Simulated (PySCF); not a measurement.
FK, charge +2, triplet, at the geometry of the source list (a state made from the parent by changing its charge; the spin is typed, not shown lowest); HF/6-311G** in PySCF.

Input for PySCF:
```python
from pyscf import gto, scf

mol = gto.Mole()
mol.atom = '''
    K    -0.539800   -0.445200   -0.729200
    F     0.539800    0.445200    0.729200
'''
mol.basis = '6-311g**'
mol.charge = 2
mol.spin = 2
mol.verbose = 4
mol.build()

mf = scf.UHF(mol)
mf.kernel()
```

Predict the main parts of the log of this PySCF run.


```
PySCF version 2.14.0

[INPUT] verbose = 4
[INPUT] num. atoms = 2
[INPUT] num. electrons = 26
[INPUT] charge = 2
[INPUT] spin (= nelec alpha-beta = 2S) = 2
[INPUT] symmetry False subgroup None
[INPUT] Mole.unit = angstrom
[INPUT] Symbol           X                Y                Z      unit          X                Y                Z       unit  Magmom
[INPUT]  1 K     -0.539800000000  -0.445200000000  -0.729200000000 AA   -1.020074162040  -0.841306070656  -1.377988290033 Bohr   0.0
[INPUT]  2 F      0.539800000000   0.445200000000   0.729200000000 AA    1.020074162040   0.841306070656   1.377988290033 Bohr   0.0

nuclear repulsion = 44.7699272795262
number of shells = 25
number of NR pGTOs = 98
number of NR cGTOs = 57
basis = 6-311g**
ecp = {}

******** <class 'pyscf.scf.uhf.UHF'> ********
method = UHF
initial guess = minao
damping factor = 0
level_shift factor = 0
DIIS = <class 'pyscf.scf.diis.CDIIS'>
diis_start_cycle = 1
diis_space = 8
diis_damp = 0
SCF conv_tol = 1e-09
SCF conv_tol_grad = None
SCF max_cycles = 50
direct_scf = True
direct_scf_tol = 1e-13
number electrons alpha = 14  beta = 12
Set gradient conv threshold to 3.16228e-05
init E= -698.219705128931

cycle= 1 E= -697.39458684742  delta_E= 0.825  |g|= 0.611  |ddm|= 0.885
cycle= 2 E= -697.526644037346  delta_E= -0.132  |g|= 0.206  |ddm|= 0.384
cycle= 3 E= -697.542291580509  delta_E= -0.0156  |g|= 0.0541  |ddm|= 0.11
cycle= 4 E= -697.545508660472  delta_E= -0.00322  |g|= 0.0187  |ddm|= 0.059
cycle= 5 E= -697.54598641803  delta_E= -0.000478  |g|= 0.00774  |ddm|= 0.0224
cycle= 6 E= -697.546064297309  delta_E= -7.79e-05  |g|= 0.00239  |ddm|= 0.011
cycle= 7 E= -697.546071233986  delta_E= -6.94e-06  |g|= 0.000663  |ddm|= 0.00348
cycle= 8 E= -697.546071680447  delta_E= -4.46e-07  |g|= 0.000184  |ddm|= 0.000691
cycle= 9 E= -697.546071712019  delta_E= -3.16e-08  |g|= 3.1e-05  |ddm|= 0.000196
cycle= 10 E= -697.546071712833  delta_E= -8.14e-10  |g|= 7.11e-06  |ddm|= 3.58e-05
Extra cycle  E= -697.546071712866  delta_E= -3.32e-11  |g|= 3.36e-06  |ddm|= 4.54e-06
converged SCF energy = -697.546071712866  <S^2> = 2.0057005  2S+1 = 3.003798
```
